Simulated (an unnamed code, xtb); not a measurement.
## Two isomers of C6H4N2O

We compare X, `C#Cc1cnn(C=O)c1`, a singlet, with Y, `C=Nc1occc1C#N`, a singlet. Both are isolated molecules in the gas phase, relaxed with PBE0-D3(BJ)/def2-SVP; the shapes shown needn't be the lowest conformers.

X (Å):

```csv
atom,x (Å),y (Å),z (Å)
C,-0.4060,2.4514,-1.2757
C,-0.5381,1.3275,-0.8399
C,-0.7076,0.0213,-0.3149
C,-1.5550,-0.3827,0.7721
C,-0.2723,-3.4936,0.0614
C,-0.1039,-1.1503,-0.7227
N,-1.4726,-1.6698,0.9993
N,-0.5922,-2.1300,0.0912
O,0.5004,-3.9651,-0.7193
H,-0.2863,3.4459,-1.6646
H,-2.2074,0.2511,1.3718
H,-0.8313,-4.0413,0.8494
H,0.6169,-1.3717,-1.5055
```

Y (Å):

```yaml
atoms:
  - { symbol: C, position_ang: [-2.5527, 0.8420, 0.3829] }
  - { symbol: C, position_ang: [-0.8977, -0.6364, -0.2088] }
  - { symbol: C, position_ang: [0.9655, -1.1422, 0.8232] }
  - { symbol: C, position_ang: [0.9631, -1.9087, -0.3010] }
  - { symbol: C, position_ang: [-0.2542, -1.5838, -0.9835] }
  - { symbol: C, position_ang: [-0.7246, -2.1166, -2.2109] }
  - { symbol: N, position_ang: [-2.0854, -0.0178, -0.4330] }
  - { symbol: N, position_ang: [-1.0858, -2.5683, -3.2157] }
  - { symbol: O, position_ang: [-0.1448, -0.3781, 0.8855] }
  - { symbol: H, position_ang: [-2.0405, 1.1428, 1.3122] }
  - { symbol: H, position_ang: [-3.5169, 1.3111, 0.1524] }
  - { symbol: H, position_ang: [1.6687, -1.0376, 1.6453] }
  - { symbol: H, position_ang: [1.7221, -2.6186, -0.6183] }
```

Quicker runs give these differences E(Y) − E(X): GFN2-xTB −39.1 kJ/mol; HF/STO-3G −139.8 kJ/mol (at GFN2-xTB geometries); r2SCAN-D4/def2-SVP −64.1 kJ/mol (at GFN2-xTB geometries).

Estimate E(Y) − E(X) at the level CCSD(T)/def2-SVP + ΔMP2/def2-TZVPP.

Calculated at CCSD(T)/def2-SVP + ΔMP2/def2-TZVPP: E(Y) − E(X) = −72.7 kJ/mol, so structure Y lies lower.

The same difference at several levels:

```tsv
level	geometry	E(Y) − E(X) (kJ/mol)	departure from the last row (kJ/mol)	job, with rough time for the two
GFN2-xTB	GFN2-xTB	−39.1	+33.6	optimisation
HF/STO-3G	GFN2-xTB	−139.8	−67.1	single point, 0.67 s
r2SCAN-D4/def2-SVP	GFN2-xTB	−64.1	+8.6	single point, 6.6 s
PBE0-D3(BJ)/def2-SVP	PBE0-D3(BJ)/def2-SVP	−61.1	+11.6	optimisation, 62 s
HF/def2-SVP	PBE0-D3(BJ)/def2-SVP	−70.9	+1.8	part of the CCSD(T) run
MP2/def2-SVP	PBE0-D3(BJ)/def2-SVP	−65.1	+7.6	part of the CCSD(T) run
CCSD(T)/def2-SVP	PBE0-D3(BJ)/def2-SVP	−71.8	+0.9	single point
CCSD(T)/def2-SVP + ΔMP2/def2-TZVPP	PBE0-D3(BJ)/def2-SVP	−72.7		single point, 2.9 min
```

As drawn, Y has 1 C=N, 2 C∷O, 1 C∷C, 1 C≡N in place of 1 C≡C, 2 C∷N, 1 N∷N, 1 C=O (∷ is an aromatic bond).

The levels shown agree on the order. The largest departure from CCSD(T)/def2-SVP + ΔMP2/def2-TZVPP is that of HF/STO-3G, 67.1 kJ/mol. The last row adds to CCSD(T) the change of the MP2 difference between the two basis sets, here −0.9 kJ/mol.

With thermal terms from frequencies at re-optimised GFN2-xTB minima (ideal gas, soft modes damped towards free rotors, one conformer each, 298.15 K, 1 atm): on the last row, ΔE + ΔZPE = −72.2, ΔH = −72.2, ΔG = −72.9 kJ/mol.

The correlated steps freeze 9 core orbitals. Codes used: unnamed code, xtb 6.7.1; the last row on 4 threads of Arm Neoverse N1 on a shared host.

Wall-clock times with 13 atoms in the input: unnamed code (10 runs), 0.32 to 68 s each. They ran on 4 threads of Arm Neoverse N1. The times give a sense of scale. The machines were shared, and the unnamed code was a development build.
